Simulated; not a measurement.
Cost and result up the ladder for trans-OsMe2(PF3)4 (C2H6F12OsP4) (25 atoms). The state is a singlet with charge 0. Geometry: r2SCAN-D4/def2-SVP.

| atom | x (Å) | y (Å) | z (Å) |
| --- | --- | --- | --- |
| C1 | -0.062 | 1.600 | 1.606 |
| C2 | 0.038 | -1.591 | -1.614 |
| F3 | 0.149 | 1.396 | -2.967 |
| F4 | -1.085 | 2.833 | -1.508 |
| F5 | -2.120 | 0.850 | -2.362 |
| F6 | 1.190 | -1.533 | 2.783 |
| F7 | 2.129 | -2.385 | 0.756 |
| F8 | -0.121 | -2.976 | 1.395 |
| F9 | -3.136 | 0.779 | 0.604 |
| F10 | -2.271 | -0.760 | 2.246 |
| F11 | -3.004 | -1.560 | 0.114 |
| F12 | 3.118 | 0.194 | -1.322 |
| F13 | 3.030 | 0.797 | 0.990 |
| F14 | 2.223 | 2.324 | -0.695 |
| Os15 | 0.003 | 0.000 | 0.001 |
| P16 | -0.760 | 1.289 | -1.672 |
| P17 | 0.795 | -1.687 | 1.253 |
| P18 | -2.089 | -0.409 | 0.710 |
| P19 | 2.082 | 0.798 | -0.281 |
| H20 | -1.085 | 1.958 | 1.796 |
| H21 | 0.515 | 2.494 | 1.322 |
| H22 | 0.345 | 1.226 | 2.557 |
| H23 | -0.205 | -2.588 | -1.216 |
| H24 | 1.026 | -1.651 | -2.093 |
| H25 | -0.706 | -1.401 | -2.404 |

The program on 2 threads of AMD EPYC 7R13 on a shared host and a share (18 GiB) of an NVIDIA H100 80GB HBM3. Times are rough, and most runs start from the orbitals of an earlier one. PBE0-D4/def2-TZVP serves as the yardstick here, not as an exact answer. Differences are given only for rows in sets of like size (and for xTB, whose basis is part of the method), since another set adds its own error. Binding counts from free atoms at the same level (C triplet, F doublet, Os quintet, P quartet, H doublet; other spins of the atoms weren't run), without zero-point energy or a counterpoise term.

In the def2 sets Os takes a core potential; there is no spin–orbit coupling. B3LYP takes the VWN-RPA correlation. Correlated methods freeze 34 core orbitals; core or outer-core shells of Os are correlated, in sets that lack core-valence functions. The rows differ in basis, and correlated rows in double-zeta sets carry the largest basis error. Single mean-field runs in def2-TZVP are fitted with def2-universal-jkfit. No other spin state of charge 0 was run. Another isomer (singlet) lies 0.62 eV lower at PBE0-D4/def2-TZVP; other spin states weren't run for this one.

Correlated methods converge slowly with the basis, most of all in double-zeta sets.

```json
{"level": "MP2/def2-SVP", "functions": "330", "wall time": "4.9 s"}
{"level": "PBE0-D4/def2-TZVP", "functions": "658", "wall time": "6 s"}
{"level": "PBE-D4/def2-SVP", "functions": "330", "wall time": "6.5 s"}
{"level": "PBE0-D4/def2-SVP", "functions": "330", "wall time": "7.5 s"}
{"level": "PBE-D4/def2-TZVP (with forces)", "functions": "658", "wall time": "8.5 s"}
{"level": "r2SCAN-D4/def2-TZVP", "functions": "658", "wall time": "8.5 s"}
{"level": "B3LYP-D4/def2-TZVP", "functions": "658", "wall time": "9.5 s"}
```

Problem. Estimate what each level gives for the binding energy per atom (eV).

Solution. 
| level | binding energy per atom (eV) | difference from PBE0-D4/def2-TZVP (eV) |
| --- | --- | --- |
| MP2/def2-SVP | 3.83 | – |
| PBE0-D4/def2-TZVP | 4.06 | 0.00 |
| PBE-D4/def2-SVP | 4.16 | – |
| PBE0-D4/def2-SVP | 3.95 | – |
| PBE-D4/def2-TZVP (with forces) | 4.23 | 0.18 |
| r2SCAN-D4/def2-TZVP | 4.11 | 0.05 |
| B3LYP-D4/def2-TZVP | 4.04 | -0.02 |
